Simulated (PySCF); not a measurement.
pent-4-yn-2-one (C5H6O), SMILES C#CCC(C)=O.

Coordinates come from a r2SCAN-D4/def2-SVP optimisation. Other conformers were not sampled.

Vertical ionisation energy (IE) and electron affinity (EA) in eV. Rows of orbital energies are one-electron estimates. Where ΔSCF, EOM or ADC give a negative EA the extra electron is unbound and the value depends on the basis.

```
level                                         IE    EA
------------------------------------------  ----  ----
−ε(HOMO), −ε(LUMO), PBE0/def2-TZVP (PySCF)  7.32  0.67
−ε(HOMO), −ε(LUMO), PBE/def2-TZVP (PySCF)   5.84  1.85
```
